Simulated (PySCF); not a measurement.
A PySCF script (with the pyscf-properties extension) for the NMR shieldings of `InChI=1S/C3H7FO2Si2/c1-2-8(6,3-5)7-4/h2-3,6H,1,7H2/t8-/m1/s1`, on a GFN2-xTB geometry:

```python
import basis_set_exchange as bse
import numpy as np
from pyscf import gto, dft
from pyscf.prop import nmr

atoms = """
C     0.346752   -0.156731    2.545301
C     0.477309   -0.645773    1.320335
Si   -0.261620    0.145311   -0.234745
O    -1.123804    1.488409    0.088159
C    -1.530210   -1.174017   -0.843922
O    -2.711573   -0.920297   -0.874204
Si    1.262790    0.843012   -1.810398
F     2.066703   -0.478394   -2.285476
H     0.794782   -0.623432    3.409340
H    -0.219418    0.740927    2.734952
H     1.066655   -1.545677    1.188749
H    -2.053918    1.428154    0.300399
H    -1.184086   -2.176202   -1.167720
H     0.736593    1.368016   -3.068214
H     2.328630    1.714685   -1.324466
"""
names = dict.fromkeys(["C", "Si", "O", "F", "H"], "pcSseg-1")
basis = {el: gto.basis.parse(bse.get_basis(n, elements=[el], fmt="nwchem")) for el, n in names.items()}
mol = gto.M(atom=atoms, basis=basis, charge=0, verbose=0)
mf = dft.RKS(mol, xc="PBE0")
mf.grids.level = 2
mf.grids.alignment = dft.numint.BLKSIZE   # the property module wants whole blocks of grid points
mf.conv_tol = 1e-9
mf.kernel()

calc = nmr.RKS(mf)   # GIAO
C = mf.mo_coeff
Co = C[:, mf.mo_occ > 0]
resp = mf.gen_response(singlet=True, hermi=2)
def vind(x):   # induced exchange potential for any number of trial vectors
    d = np.einsum("pi,xij,qj->xpq", C, 2 * x.reshape(-1, C.shape[1], Co.shape[1]), Co, optimize=True)
    return np.einsum("xpq,pi,qj->xij", resp(d - d.transpose(0, 2, 1)), C, Co, optimize=True).ravel()
mo1, _ = nmr.rhf.solve_mo1(calc, with_cphf=vind)
sigma = calc.kernel(mo1)
for i, s in enumerate(sigma):   # ppm
    w = np.linalg.eigvalsh((s + s.T) / 2)
    print("%2d %-2s iso %8.1f  s11 %8.1f  s22 %8.1f  s33 %8.1f" % (i, mol.atom_pure_symbol(i), w.mean(), *w))
```

Question: What does it print?

Answer: 
```
 0 C  iso     41.9  s11    -87.4  s22     38.0  s33    175.0
 1 C  iso     47.8  s11    -63.7  s22     40.5  s33    166.7
 2 Si iso    381.8  s11    316.1  s22    386.5  s33    442.7
 3 O  iso    337.2  s11    293.4  s22    349.6  s33    368.4
 4 C  iso    -61.8  s11   -192.1  s22    -88.2  s33     94.9
 5 O  iso   -574.1  s11  -1613.0  s22   -538.1  s33    428.8
 6 Si iso    347.0  s11    284.4  s22    309.0  s33    447.7
 7 F  iso    435.2  s11    373.7  s22    453.2  s33    478.8
 8 H  iso     25.0  s11     21.8  s22     24.8  s33     28.5
 9 H  iso     25.4  s11     21.6  s22     24.6  s33     30.0
10 H  iso     25.2  s11     23.3  s22     24.9  s33     27.4
11 H  iso     29.6  s11     20.4  s22     23.5  s33     44.8
12 H  iso     19.5  s11     13.4  s22     21.1  s33     23.8
13 H  iso     26.1  s11     22.8  s22     25.4  s33     30.2
14 H  iso     26.1  s11     23.0  s22     25.4  s33     29.8
```

These numbers come from an equivalent density-fitted implementation of the same equations, which agrees with the script to about 0.01 ppm for H and up to a few tenths of a ppm for heavy atoms, so last digits may differ.

Question: Turn these shieldings into chemical shifts. δ = σ(ref) − σ, references computed at the same level: 13C (σref 186.93) and 29Si (σref 349.16) and 1H (σref 31.72) vs TMS; 17O (σref 336.08) against H2O; CFCl3 for 19F (σref 170.95).

Answer: Averaging equivalent atoms: C 4: 248.7; C 0: 145.1; C 1: 139.1; Si 6: 2.1; Si 2: -32.6; O 5: 910.2; O 3: -1.1; F 7: -264.3; H 12: 12.26; H 8: 6.70; H 10: 6.52; H 9: 6.31; H 14: 5.65; H 13: 5.60; H 11: 2.15 ppm. Unscaled 19F shifts against computed CFCl3 carry errors that often reach 10 to 50 ppm. Unscaled 17O shifts of doubly bonded oxygen tend to come out too high, by tens of ppm or more. Experimental scales use liquid or dissolved standards, which lie at an offset from isolated H2O (liquid H2O: subtract about 36 ppm).

Size and cost of the density-fitted run: 185 basis functions, 47 s wall time on 1 thread of an Arm Neoverse N1, shared host; peak memory 0.83 GiB.
